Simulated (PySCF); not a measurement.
Ground-state electric properties of a mixed set of molecules.

All values: CAM-B3LYP/def2-SVPD (PySCF) at GFN2-xTB geometries, gas phase, one conformer each. Core orbitals are frozen in the response; Δα² is half the sum of the squared differences of the principal polarisabilities.

Question: Rank by mean static polarisability, highest first.
A. `C1OC[SiH2]1`
B. `C=C[C@@H]1C=C[C@H]1F`
C. `C1CC12C[SiH2]O[SiH2]2`

Answer: C (13.67 Å³), B (10.24 Å³), A (7.91 Å³).

All values together:

```csv
SMILES,formula,μ (D),HOMO (eV),LUMO (eV),α (Å³),Δα (Å³),electrons,α per electron (Å³)
C=C[C@@H]1C=C[C@H]1F,C6H7F,1.95,-8.97,0.62,10.24,4.65,52,0.197
C=CCC1=C(F)C1,C6H7F,1.62,-8.30,1.00,10.44,4.45,52,0.201
C1CC12C[SiH2]O[SiH2]2,C4H10OSi2,1.74,-9.16,0.94,13.67,2.50,70,0.195
C1OC[SiH2]1,C2H6OSi,2.05,-8.68,0.69,7.91,1.36,40,0.198
```

Conformers: `[CH2:1]=[CH:2][C@@H:3]1[CH:4]=[CH:5][C@H:6]1[F:7]` with C1–C2–C3–C4 -133°; `[CH2:1]=[CH:2][CH2:3][C:4]1=[C:5]([F:6])[CH2:7]1` with C1–C2–C3–C4 -116°, C2–C3–C4–C5 -86°; `[CH2:1]1[CH2:2][C:3]12[CH2:4][SiH2:5][O:6][SiH2:7]2` with C1–C2–C3–C4 -108°, C2–C3–C4–Si5 -123°, C3–C4–Si5–O6 -16°, C4–Si5–O6–Si7 6°.

Time and hardware: 4 timed runs behind this (TDDFT CAM-B3LYP/def2-SVPD; inputs of 10 to 17 atoms) needed 14 s to 1.9 min of wall time each, on one thread of various Arm Neoverse and Intel Xeon processors. The hosts were shared with other jobs.
